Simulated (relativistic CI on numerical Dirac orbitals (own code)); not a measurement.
# Line list: Forbidden lines, Rn11+

These numbers are calculated, not measured: Dirac-Coulomb-Breit CI, separate exchange-only KLI orbitals for each configuration, model QED (radiative potential, 1s self-energy scaled to tabulated hydrogen-like ionisation energies), unscaled Slater integrals (own radial code, finite nucleus).

Configuration list (outside the closed core [Kr] 4d10 4f14): 5s²5p⁶5d⁷, 5s²5p⁶5d⁶6s, 5s²5p⁶5d⁶5f, 5s²5p⁵5d⁸, 5s²5p⁶5d⁶6p, 5s²5p⁶5d⁶5g, 5s²5p⁶5d⁵6s6p, 5s5p⁶5d⁸, 5s²5p⁶5d⁵5f6s, 5s²5p⁵5d⁷5f, 5s²5p⁶5d⁶6d, 5s²5p⁶5d⁶7s, 5s²5p⁶5d⁶7p, 5s²5p⁵5d⁷5g, 5s²5p⁶5d⁶6f, 5s²5p⁵5d⁷6s, 5s5p⁶5d⁷5f, 5s²5p⁶5d⁶8s, 5s²5p⁶5d⁶8p, 5s²5p⁶5d⁶7f, 5s²5p⁶5d⁵6s², 5s²5p⁶5d⁴5f6s², 5s²5p⁶5d⁴6s²6p, 5s²5p⁶5d⁴5g6s², 5p⁶5d⁹, 5p⁵5d¹⁰. Double excitations out of closed p, d and f shells are left out; levels of such configurations are missing from the list, as are those of other unlisted configurations, and high levels can miss mixing partners. These lack a partner that the ground configuration has and come out too high: 5s²5p⁵5d⁷5f, 5s²5p⁵5d⁷5g, 5s²5p⁵5d⁷6s.

```csv
λ vac (nm),Lower,Upper,Type,A (s⁻¹),E lower (eV),E upper (eV)
22.009,5s²5p⁶5d⁷ ⁴F9/2 [1],5s²5p⁶5d⁶6s ⁴D7/2 [29],E2,2.34e+05,0.0000,56.3323
22.236,5s²5p⁶5d⁷ ⁴F9/2 [1],5s²5p⁶5d⁶6s ⁴D5/2 [28],E2,4.80e+05,0.0000,55.7581
22.407,5s²5p⁶5d⁷ ⁴F9/2 [1],5s²5p⁶5d⁶6s ⁶D9/2 [26],E2,3.04e+05,0.0000,55.3323
22.933,5s²5p⁶5d⁷ ⁴F9/2 [1],5s²5p⁶5d⁶6s ⁶D7/2 [25],E2,2.93e+05,0.0000,54.0632
23.322,5s²5p⁶5d⁷ ²P3/2 [2],5s²5p⁶5d⁶6s ⁶D3/2 [27],E2,3.72e+05,2.3533,55.5156
23.740,5s²5p⁶5d⁷ ²D5/2 [3],5s²5p⁶5d⁶6s ⁶D3/2 [27],E2,1.61e+05,3.2909,55.5156
23.824,5s²5p⁶5d⁷ ²D5/2 [3],5s²5p⁶5d⁶6s ⁶D9/2 [26],E2,4.15e+04,3.2909,55.3323
23.877,5s²5p⁶5d⁷ ⁴F7/2 [4],5s²5p⁶5d⁶6s ⁴D7/2 [29],E2,3.67e+05,4.4067,56.3323
23.888,5s²5p⁶5d⁷ ⁴F9/2 [1],5s²5p⁶5d⁶6s ⁶D7/2 [22],E2,4.67e+05,0.0000,51.9012
23.903,5s²5p⁶5d⁷ ⁴F9/2 [1],5s²5p⁶5d⁶6s ⁴P5/2 [21],E2,2.48e+05,0.0000,51.8692
23.977,5s²5p⁶5d⁷ ²P3/2 [2],5s²5p⁶5d⁶6s ⁶D7/2 [25],E2,4.81e+04,2.3533,54.0632
24.144,5s²5p⁶5d⁷ ⁴F7/2 [4],5s²5p⁶5d⁶6s ⁴D5/2 [28],E2,2.53e+05,4.4067,55.7581
24.259,5s²5p⁶5d⁷ ⁴F7/2 [4],5s²5p⁶5d⁶6s ⁶D3/2 [27],E2,2.04e+05,4.4067,55.5156
24.346,5s²5p⁶5d⁷ ⁴F7/2 [4],5s²5p⁶5d⁶6s ⁶D9/2 [26],E2,5.78e+04,4.4067,55.3323
24.420,5s²5p⁶5d⁷ ²D5/2 [3],5s²5p⁶5d⁶6s ⁶D7/2 [25],E2,9.93e+04,3.2909,54.0632
24.451,5s²5p⁶5d⁷ ²D5/2 [3],5s²5p⁶5d⁶6s ⁶D1/2 [24],E2,1.86e+05,3.2909,53.9991
24.555,5s²5p⁶5d⁷ ²P3/2 [2],5s²5p⁶5d⁶6s ⁶D3/2 [23],E2,3.09e+05,2.3533,52.8458
24.655,5s²5p⁶5d⁷ ²G9/2 [5],5s²5p⁶5d⁶6s ⁴D7/2 [29],E2,1.07e+05,6.0453,56.3323
24.705,5s²5p⁶5d⁷ ⁴F3/2 [6],5s²5p⁶5d⁶6s ⁴D7/2 [29],E2,1.53e+05,6.1458,56.3323
24.742,5s²5p⁶5d⁷ ⁴F9/2 [1],5s²5p⁶5d⁶6s ⁶D9/2 [20],E2,1.25e+05,0.0000,50.1113
24.968,5s²5p⁶5d⁷ ⁴F7/2 [4],5s²5p⁶5d⁶6s ⁶D7/2 [25],E2,3.73e+04,4.4067,54.0632
24.991,5s²5p⁶5d⁷ ⁴F3/2 [6],5s²5p⁶5d⁶6s ⁴D5/2 [28],E2,5.07e+04,6.1458,55.7581
25.020,5s²5p⁶5d⁷ ²D5/2 [3],5s²5p⁶5d⁶6s ⁶D3/2 [23],E2,1.93e+05,3.2909,52.8458
25.023,5s²5p⁶5d⁷ ²P3/2 [2],5s²5p⁶5d⁶6s ⁶D7/2 [22],E2,6.26e+04,2.3533,51.9012
25.039,5s²5p⁶5d⁷ ²P3/2 [2],5s²5p⁶5d⁶6s ⁴P5/2 [21],E2,2.31e+04,2.3533,51.8692
25.092,5s²5p⁶5d⁷ ⁴P5/2 [7],5s²5p⁶5d⁶6s ⁴D5/2 [28],E2,1.82e+05,6.3457,55.7581
25.156,5s²5p⁶5d⁷ ²G9/2 [5],5s²5p⁶5d⁶6s ⁶D9/2 [26],E2,3.55e+04,6.0453,55.3323
25.426,5s²5p⁶5d⁷ ⁴P1/2 [8],5s²5p⁶5d⁶6s ⁴D5/2 [28],E2,5.71e+04,6.9962,55.7581
25.506,5s²5p⁶5d⁷ ²D5/2 [3],5s²5p⁶5d⁶6s ⁶D7/2 [22],E2,1.47e+05,3.2909,51.9012
25.523,5s²5p⁶5d⁷ ²D5/2 [3],5s²5p⁶5d⁶6s ⁴P5/2 [21],E2,2.51e+04,3.2909,51.8692
```

Terms are leading LS components. Brackets give the number of a level in order of energy, since labels repeat. The list gives strong lines, with weight on those to low levels, among the lowest 400 of 7823 levels, so that lines to higher ones, which can be the strongest, are missing. Levels whose partners in the same complex of configurations lie outside the list can be far off, and so can their lines. Rates are taken at the computed energies, electric ones in the length gauge.

At this charge energies of transitions that change n are usually good to better than 1 %, and those within a shell (Δn = 0) to a few per cent. Terms inside the open d or f shell come out 10 to 20 % too wide with unscaled integrals. Levels and lines within the n = 5 or 6 shells can be off by up to 10 % or somewhat more, and those that change n by about 2 %, since core polarisation is missing.

LS names give the leading component of a level, which can be under half, so a name can repeat, a term be missing and a line seem to break the LS rules.

The calculation behind this took 9.5 s on one thread of Intel Xeon Platinum 8488C (Sapphire Rapids). The host was shared with other jobs, which can slow a run.
